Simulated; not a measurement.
The first iterations of a band of AlH3O + GeH4O (11 atoms, charge 0, multiplicity 1).

Method: RKS revPBE-D4/def2-SVP.

```yaml
movable_images: 7
climbing_image: yes
spring: 5.0 eV/Å²
optimiser: quadratic models (default)
start_path: through a guess of the saddle point
force_threshold: 0.03 eV/Å
iteration_limit: 60
end_points: relaxed
```

Initial state:

```xyz
11
Properties=species:S:1:pos:R:3
Ge -0.115 0.012 -0.009
O -0.050 0.016 1.804
H -0.910 -0.239 2.190
H 1.268 0.503 -0.468
H -1.308 0.879 -0.499
H -0.367 -1.461 -0.532
O 1.721 -2.211 1.321
Al 0.365 -3.125 0.719
H 0.678 -4.089 -0.512
H -1.026 -3.141 1.525
H 1.500 -1.515 1.968
```

Final state:

```xyz
11
Properties=species:S:1:pos:R:3
Ge 0.188 -0.403 -0.442
O 0.336 0.299 2.555
H -0.623 0.408 2.697
H 1.503 0.390 -0.266
H -1.080 0.444 -0.175
H 0.110 -1.035 -1.866
O 0.188 -1.794 0.734
Al 0.240 -3.525 0.679
H 0.349 -4.265 -0.732
H 0.166 -4.259 2.092
H 0.380 -0.630 2.231
```

| iteration | highest image above the first end (eV) | largest band force component (eV/Å) |
| --- | --- | --- |
| 1 | 2.334 | 3.868 |
| 2 | 1.300 | 2.283 |
| 3 | 0.969 | 2.255 |
| 4 | 0.879 | 0.658 |
| 5 | 0.993 | 1.669 |
| 6 | 0.953 | 0.751 |
| 7 | 0.929 | 0.384 |

Q: Does the band converge within its limit, and where does its top end?

A: It converged. It ended after 23 iterations with the highest image 0.857 eV above the first end. A vibrational analysis at the climbing image gives one clearly imaginary mode, 661i cm⁻¹: a first-order saddle point. The orbitals stay closed-shell, which can raise the energy where a bond breaks towards radicals; this wasn't checked here.

The run took 2.6 min on 4 threads of Intel(R) Xeon(R) Platinum 8375C CPU @ 2.90GHz (Ice Lake), with other jobs on the host, peak memory 0.19 GiB.
